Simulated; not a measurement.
All-electron atom: the polonium ion Po2+ in [Hg] 6p2. Calculated with a radial shooting solver on a logarithmic mesh with Libxc functionals: Dirac Kohn-Sham, revPBE, spin-unpolarised, spherical densities, point nucleus; open shells are shared between the two j in proportion to 2j + 1.

Unscreened Slater integrals over Kohn-Sham orbitals (eV). Large and small components are both included. Empty in this configuration: 7s1/2.

F0(6p3/2,6p3/2): 9.5988
F2(6p3/2,6p3/2): 5.2507
F0(6p3/2,6p1/2): 10.076
G2(6p3/2,6p1/2): 5.3273
F0(6p3/2,6s1/2): 10.667
G1(6p3/2,6s1/2): 6.3489
F0(6p3/2,5d5/2): 11.790
F2(6p3/2,5d5/2): 3.7268
G1(6p3/2,5d5/2): 1.3094
G3(6p3/2,5d5/2): 1.1604
F0(6p3/2,7s1/2): 6.3550
G1(6p3/2,7s1/2): 0.90831
F0(6p1/2,6p1/2): 10.667
F0(6p1/2,6s1/2): 11.419
G1(6p1/2,6s1/2): 7.6859
F0(6p1/2,5d5/2): 12.923
G3(6p1/2,5d5/2): 1.7151
F0(6p1/2,7s1/2): 6.4648
G1(6p1/2,7s1/2): 0.63322
F0(6s1/2,6s1/2): 12.414
F0(6s1/2,5d5/2): 14.617
G2(6s1/2,5d5/2): 3.0577
F0(6s1/2,7s1/2): 6.6038
G0(6s1/2,7s1/2): 0.35578
F0(5d5/2,5d5/2): 20.704
F2(5d5/2,5d5/2): 10.882
F4(5d5/2,5d5/2): 7.3034
F0(5d5/2,7s1/2): 6.9406
G2(5d5/2,7s1/2): 0.35546
F0(7s1/2,7s1/2): 5.3386

The run behind this took 0.27 s on one thread (processor not recorded).
